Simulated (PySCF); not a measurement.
C6H6O, SMILES C1=C[C@H]2C=C[C@@H]1O2. Atoms are numbered in the order given.

```xyz
13

C      0.6717     1.2493     0.5029
C     -0.6717     1.2493     0.5029
C     -1.0586     0.0000    -0.3378
C     -0.6717    -1.2493     0.5029
C      0.6717    -1.2493     0.5029
C      1.0586     0.0000    -0.3378
O      0.0000     0.0000    -1.3091
H      1.3713     1.9154     1.0231
H     -1.3713     1.9154     1.0231
H     -2.0541     0.0000    -0.8176
H     -1.3713    -1.9154     1.0231
H      1.3713    -1.9154     1.0231
H      2.0541     0.0000    -0.8176
```
Charge 0, spin multiplicity 1.

The structure is a stationary point at PBE-D3(BJ)/def2-SVP. The structure was generated by enumeration; whether it is a known compound was not checked. The values are those of a single conformer.

Computed with PySCF with PBE0/def2-TZVP.

ESP charges are fitted to the potential on shells at 1.4 to 2.0 van der Waals radii. Atomic charges (e):

```
atom    IAO  ESP fit  meta-Löwdin  Löwdin
----  -----  -------  -----------  ------
C1    -0.17    -0.27        -0.15   -0.13
C2    -0.17    -0.27        -0.15   -0.13
C3     0.07     0.28         0.10   -0.25
C4    -0.17    -0.27        -0.15   -0.13
C5    -0.17    -0.27        -0.15   -0.13
C6     0.07     0.28         0.10   -0.25
O7    -0.40    -0.39        -0.39    0.20
H8     0.16     0.18         0.13    0.14
H9     0.16     0.18         0.13    0.14
H10    0.15     0.09         0.12    0.14
H11    0.16     0.18         0.13    0.14
H12    0.16     0.18         0.13    0.14
H13    0.15     0.09         0.12    0.14
```

Computed Mayer and Wiberg (Löwdin basis) orders of the bonds:
```csv
bond,Mayer,Wiberg
C1–C2,1.95,2.03
C2–C3,0.97,1.08
C3–C4,0.97,1.08
C4–C5,1.95,2.03
C1–C6,0.97,1.08
C5–C6,0.97,1.08
C3–O7,1.04,1.35
C6–O7,1.04,1.35
C1–H8,0.96,0.86
C2–H9,0.96,0.86
C3–H10,0.92,0.85
C4–H11,0.96,0.86
C5–H12,0.96,0.86
C6–H13,0.92,0.85
```
